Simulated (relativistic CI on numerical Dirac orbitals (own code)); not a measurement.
## Es3+ (5f10) in a crystal field

Calculated by Dirac-Coulomb-Breit CI, KLI orbitals optimised for each configuration, model QED, valence Slater integrals scaled by 0.75, one configuration in a parametric crystal field (own radial code).

Field parameters in Wybourne normalisation; cubic f-shell fields have B⁴₄ = √(5/14) B⁴₀ and B⁶₄ = −√(7/2) B⁶₀. The field is a parameter set, without covalency.

S and J are read from ⟨S²⟩ = S(S + 1) and ⟨J²⟩ = J(J + 1) of each level; they are not fictitious spins.

Oh, B40 = -1750, B60 = 450 cm⁻¹, the lowest 16 levels:

| E (cm⁻¹) | Degeneracy | Irrep | S | J |
| --- | --- | --- | --- | --- |
| 0.0 | 2 | E | 1.77 | 8.00 |
| 5.6 | 3 | T1 | 1.77 | 8.00 |
| 12.7 | 3 | T2 | 1.77 | 8.00 |
| 233 | 2 | E | 1.76 | 8.00 |
| 248 | 3 | T1 | 1.76 | 8.00 |
| 264 | 3 | T2 | 1.76 | 8.00 |
| 264 | 1 | A1 | 1.76 | 8.00 |
| 10238 | 3 | T2 | 1.39 | 5.04 |
| 10270 | 3 | T1 | 1.42 | 5.13 |
| 10314 | 3 | T1 | 1.44 | 5.20 |
| 10320 | 2 | E | 1.39 | 5.02 |
| 10912 | 2 | E | 1.89 | 6.96 |
| 10929 | 3 | T2 | 1.89 | 6.98 |
| 10970 | 1 | A2 | 1.90 | 7.00 |
| 10972 | 3 | T1 | 1.84 | 6.79 |
| 11027 | 3 | T2 | 1.89 | 6.99 |

C2v, B20 = -1500, B22 = -270, B40 = -270, B42 = -1110, B44 = -1270, B60 = -270, B62 = 860, B64 = -1340, B66 = -790 cm⁻¹, the lowest 10 levels:

```
E (cm⁻¹)  Degeneracy     S     J
     0.0           1  1.78  8.00
     2.2           1  1.78  8.00
    86.9           1  1.78  8.00
     111           1  1.78  8.00
     182           1  1.77  8.00
     270           1  1.77  8.00
     349           1  1.77  8.00
     361           1  1.77  8.00
     373           1  1.76  8.00
     397           1  1.76  8.00
```

Oh, B40 = 6050, B60 = 350 cm⁻¹, the lowest 10 levels:

```json
{"E (cm⁻¹)": "0.0", "Degeneracy": "2", "Irrep": "E", "S": "1.78", "J": "7.99"}
{"E (cm⁻¹)": "5.4", "Degeneracy": "3", "Irrep": "T1", "S": "1.78", "J": "7.99"}
{"E (cm⁻¹)": "15.7", "Degeneracy": "1", "Irrep": "A1", "S": "1.78", "J": "7.99"}
{"E (cm⁻¹)": "535", "Degeneracy": "3", "Irrep": "T1", "S": "1.76", "J": "7.99"}
{"E (cm⁻¹)": "538", "Degeneracy": "3", "Irrep": "T2", "S": "1.76", "J": "7.99"}
{"E (cm⁻¹)": "666", "Degeneracy": "2", "Irrep": "E", "S": "1.75", "J": "7.99"}
{"E (cm⁻¹)": "673", "Degeneracy": "3", "Irrep": "T2", "S": "1.75", "J": "7.99"}
{"E (cm⁻¹)": "9911", "Degeneracy": "3", "Irrep": "T2", "S": "1.43", "J": "5.22"}
{"E (cm⁻¹)": "10212", "Degeneracy": "3", "Irrep": "T1", "S": "1.48", "J": "5.35"}
{"E (cm⁻¹)": "10493", "Degeneracy": "2", "Irrep": "E", "S": "1.42", "J": "5.20"}
```

The next free-ion level lies 10199 cm⁻¹ above the lowest; the field splits the ground level into components whose J stays near 8 as long as their spread is small against that gap.

Levels of this model without a field, named by their leading LS term (the scale mimics covalency, so terms lie below those of the real free ion): 5I_8 0, 3G_5 10199, 5I_7 10829, 3D_2 12252, 5I_6 12974, 3F_4 16933, 3H_4 18188, 3K_8 18644 cm⁻¹.
